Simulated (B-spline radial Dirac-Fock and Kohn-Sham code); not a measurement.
**Form factor and incoherent scattering function of Hg⁺**

System: Hg⁺ in the configuration [Xe] 4f14 5d10 6p1 (an excited configuration).

Input file task.json (cfg lists n, l and occupation; rrms is the nuclear radius in fm):

```json
{"items": [{
  "Z": 80,
  "q": 1,
  "cfg": [[1, 0, 2], [2, 0, 2], [2, 1, 6], [3, 0, 2], [3, 1, 6], [3, 2, 10], [4, 0, 2], [4, 1, 6], [4, 2, 10], [4, 3, 14], [5, 0, 2], [5, 1, 6], [5, 2, 10], [6, 1, 1]],
  "A": 202,
  "rrms": 5.4648,
  "do": ["scatter"],
  "s": [0.0, 0.06, 0.08, 0.1, 0.12, 0.15, 0.19, 0.24, 0.3, 0.37, 0.46, 0.58, 0.72, 0.9, 1.13, 1.41, 1.76, 2.21, 2.76, 3.44, 4.3, 5.38, 6.72],
  "pz": [0, 0.1, 0.2, 0.3, 0.4, 0.5, 0.6, 0.8, 1.0, 1.2, 1.4, 1.6, 1.8, 2.0, 2.5, 3.0, 4.0, 5.0, 7.0, 10.0, 15.0, 20.0, 30.0, 40.0, 60.0, 100.0],
  "hv_scatter": [2000, 8047.8, 20000, 50000, 100000, 200000, 500000, 1000000]
}]}
```

Run with: `python xray_run.py task.json out`

Level of theory: relativistic Hartree-Fock (Dirac-Fock) wave functions, averaged over the configuration; a B-spline atomic structure program. f₀ is the Fourier transform of the spherical electron density, S the Waller-Hartree incoherent function, and s = sin θ/λ.

```tsv
s (Å⁻¹)	f₀	S
0	79.000	0.000
0.06	77.586	1.656
0.08	76.591	2.661
0.1	75.417	3.734
0.12	74.108	4.831
0.15	71.969	6.481
0.19	68.916	8.620
0.24	64.973	11.121
0.3	60.329	13.920
0.37	55.321	17.086
0.46	49.741	21.077
0.58	43.673	26.005
0.72	37.983	30.839
0.9	31.989	35.711
1.13	25.854	40.694
1.41	20.536	45.831
1.76	16.611	51.300
2.21	13.793	56.901
2.76	11.133	61.658
3.44	8.289	65.506
4.3	6.026	68.790
5.38	4.754	71.585
6.72	3.844	73.852
```

f₀ starts at the number of electrons, 79, and has fallen to half at s ≈ 0.68 Å⁻¹. The sum of ⟨r²⟩ over the electrons is 56.66 bohr².

Values without a named source are computed, but for edge energies of neutral atoms, which are taken from tables.
